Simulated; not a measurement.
Program: an electronic-structure code.

Input file:

```yaml
crystal:
  periodic: [false, false, false]
  atoms:
    - { symbol: Ga, position_ang: [-0.203248, -0.25673, 0.215808] }
    - { symbol: H, position_ang: [-0.201308, -1.212045, 1.469864] }
    - { symbol: O, position_ang: [1.387273, 0.329047, -0.556215] }
    - { symbol: H, position_ang: [2.147525, -0.267177, -0.451147] }
    - { symbol: O, position_ang: [-1.536745, -0.110254, -0.995254] }
    - { symbol: H, position_ang: [-2.379784, -0.448135, -0.644307] }
    - { symbol: O, position_ang: [0.024052, 1.752795, 1.003902] }
    - { symbol: H, position_ang: [0.879833, 1.667696, 0.473358] }
    - { symbol: H, position_ang: [0.305901, 1.736802, 1.93889] }
basis:
  gaussian: { orbitals: def2-SVP }
hamiltonian:
  xc: pbe
  dispersion: d4
neb:
  order_check: false
  images: 8
  f_tol: 0.05
  max_iterations: 8
  climbing: false
  final_atoms:
    - { symbol: Ga, position_ang: [-0.07249092, 0.56679093, -0.35982963] }
    - { symbol: H, position_ang: [0.06807789, -0.18770088, 3.10943507] }
    - { symbol: O, position_ang: [1.53119422, -0.07350294, -0.87837673] }
    - { symbol: H, position_ang: [1.45569335, -0.85285025, -1.45958611] }
    - { symbol: O, position_ang: [-1.67991822, -0.05134224, -0.86517274] }
    - { symbol: H, position_ang: [-1.61093871, -0.82555084, -1.45306528] }
    - { symbol: O, position_ang: [-0.08193056, 1.97091529, 0.75776243] }
    - { symbol: H, position_ang: [0.83352142, 2.23221923, 0.97174069] }
    - { symbol: H, position_ang: [-0.01970948, 0.4130207, 2.63199129] }
  initial_path:
    images:
      - { positions_ang: [[-0.203248, -0.25673, 0.215808], [-0.201308, -1.212045, 1.469864], [1.387273, 0.329047, -0.556215], [2.147525, -0.267177, -0.451147], [-1.536745, -0.110254, -0.995254], [-2.379784, -0.448135, -0.644307], [0.024052, 1.752795, 1.003902], [0.879833, 1.667696, 0.473358], [0.305901, 1.736802, 1.93889]] }
      - { positions_ang: [[-0.15679715, -0.19683062, 0.1641208], [-0.16248218, -0.95949879, 1.56565112], [1.42804397, 0.26880398, -0.62913685], [2.08726684, -0.40448034, -0.5903948], [-1.53502387, -0.07461987, -0.98232029], [-2.30412871, -0.52779191, -0.67366302], [0.0368832, 1.79924146, 0.94395476], [0.78755902, 1.73004657, 0.73898844], [0.24217788, 1.55712853, 1.91769884]] }
      - { positions_ang: [[-0.1103463, -0.13693124, 0.1124336], [-0.12365637, -0.70695257, 1.66143825], [1.46881494, 0.20856095, -0.70205869], [2.02700868, -0.54178368, -0.7296426], [-1.53330274, -0.03898575, -0.96938659], [-2.22847341, -0.60744883, -0.70301904], [0.0497144, 1.84568792, 0.88400751], [0.69528504, 1.79239714, 1.00461889], [0.17845476, 1.37745505, 1.89650767]] }
      - { positions_ang: [[-0.06389544, -0.07703186, 0.0607464], [-0.08483055, -0.45440636, 1.75722537], [1.50958591, 0.14831793, -0.77498054], [1.96675052, -0.67908703, -0.86889041], [-1.53158162, -0.00335162, -0.95645288], [-2.15281812, -0.68710574, -0.73237506], [0.06254561, 1.89213439, 0.82406027], [0.60301106, 1.85474771, 1.27024933], [0.11473163, 1.19778158, 1.87531651]] }
      - { positions_ang: [[-0.01744459, -0.01713248, 0.0090592], [-0.04600474, -0.20186014, 1.8530125], [1.55035687, 0.08807491, -0.84790238], [1.90649236, -0.81639037, -1.00813821], [-1.52986049, 0.0322825, -0.94351918], [-2.07716283, -0.76676265, -0.76173108], [0.07537681, 1.93858085, 0.76411302], [0.51073708, 1.91709828, 1.53587978], [0.05100851, 1.01810811, 1.85412535]] }
      - { positions_ang: [[-0.00291603, 0.07436984, -0.05490054], [-0.01607297, -0.08804413, 2.03518706], [1.56634812, 0.04334713, -0.88369813], [1.82962218, -0.88146517, -1.120187], [-1.54576862, 0.03882825, -0.9290657], [-1.99173557, -0.80869774, -0.85159311], [0.06360097, 1.96281643, 0.73676418], [0.50559135, 1.97982308, 1.59125563], [0.01482957, 0.8710213, 1.9311366]] }
      - { positions_ang: [[-0.02030975, 0.19747511, -0.13113281], [0.00496474, -0.11295832, 2.30374906], [1.55755965, 0.01413461, -0.88236778], [1.73613997, -0.87431144, -1.20503677], [-1.57930602, 0.01628563, -0.91309246], [-1.89653636, -0.81291102, -1.00196115], [0.02721809, 1.96484115, 0.74201374], [0.58757387, 2.04292212, 1.4363769], [0.00619481, 0.75652115, 2.10635028]] }
      - { positions_ang: [[-0.03770347, 0.32058039, -0.20736508], [0.02600246, -0.1378725, 2.57231107], [1.54877117, -0.0150779, -0.88103743], [1.64265777, -0.86715771, -1.28988655], [-1.61284342, -0.00625699, -0.89711922], [-1.80133714, -0.81712429, -1.1523292], [-0.00916479, 1.96686586, 0.74726331], [0.66955639, 2.10602116, 1.28149816], [-0.00243996, 0.642021, 2.28156395]] }
      - { positions_ang: [[-0.05509719, 0.44368566, -0.28359736], [0.04704018, -0.16278669, 2.84087307], [1.5399827, -0.04429042, -0.87970708], [1.54917556, -0.86000398, -1.37473633], [-1.64638082, -0.02879961, -0.88114598], [-1.70613793, -0.82133756, -1.30269724], [-0.04554768, 1.96889057, 0.75251287], [0.7515389, 2.1691202, 1.12661943], [-0.01107472, 0.52752085, 2.45677762]] }
      - { positions_ang: [[-0.07249092, 0.56679093, -0.35982963], [0.06807789, -0.18770088, 3.10943507], [1.53119422, -0.07350294, -0.87837673], [1.45569335, -0.85285025, -1.45958611], [-1.67991822, -0.05134224, -0.86517274], [-1.61093871, -0.82555084, -1.45306528], [-0.08193056, 1.97091529, 0.75776243], [0.83352142, 2.23221923, 0.97174069], [-0.01970948, 0.4130207, 2.63199129]] }
  spring: -5.0
```

Run as:

```bash
$ dft run input.yaml --threads 2 --pin off --max-ram 3072MiB --backend cpu --events-out ev --progress --plain --runs-dir out
```

Problem. What happens when this is run?

Solution. The input was rejected before any iteration.

```
Error: invalid value for `neb.spring`: must be finite and > 0; got -5 eV/Å²
```

A run of the PBE-D4/def2-SVP path search behind this (9 atoms in its input) lasted 0.03 s of wall time on 2 threads of Arm Neoverse V1. The host was shared with other jobs. The program was a development build.
